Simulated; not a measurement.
The numbers below are computed, except where a source is named.
Isoelectronic series with 12 electrons, all held in the configuration [Ne] 3s2, which need not be the ground one along the series. Level of theory: scalar-relativistic Kohn-Sham, PBE, spin-polarised, spherical densities, point nucleus (a radial shooting solver on a logarithmic mesh with Libxc functionals). Total energies (hartree) and orbital eigenvalues (Ry):

ion     E (hartree)         3s         2p         2s
Mg       -200.27984   -0.34585   -3.42605   -5.86853
Cl5+     -454.19581   -6.57214  -20.31043  -24.76507
Ti10+    -815.77070  -18.65715  -50.05182  -56.71682
Co15+   -1286.19689  -36.47949  -92.50045  -101.6809
Ge20+   -1867.24362  -60.09777  -147.7219  -159.8935
Rb25+   -2561.17138  -89.61957  -215.8367  -231.7007
Mo30+   -3370.75822  -125.1888  -297.0023  -317.5469
Ag35+   -4299.35314  -166.9854  -391.4090  -417.9823
Te40+   -5350.95007  -215.2291  -499.2788  -533.6762
La45+    -6530.2853  -270.1848  -620.8656  -665.4377
Sm50+    -7842.9649  -332.1703  -756.4561  -814.2420
Ho55+    -9295.6326  -401.5669  -906.3705  -981.2664
Hf60+   -10896.1928  -478.8330  -1070.964  -1167.938
Ir65+   -12654.1129  -564.5229  -1250.628  -1375.999
Pb70+   -14580.8403  -659.3130  -1445.793  -1607.598
Fr75+   -16690.3919  -764.0375  -1656.926  -1865.418
U80+    -19000.2135  -879.7423  -1884.538  -2152.870
Bk85+   -21532.4762  -1007.764  -2129.181  -2474.376
No90+   -24316.1217  -1149.853  -2391.447  -2835.832
Bh95+   -27390.2667  -1308.383  -2671.968  -3245.368
Cn100+  -30810.2806  -1486.710  -2971.404  -3714.731

Timing: 21 timed runs behind this took 0.15 to 5.3 s of wall time each (median 0.17 s), on one thread of Arm Neoverse N1. The hosts were shared with other jobs, which can slow a run.
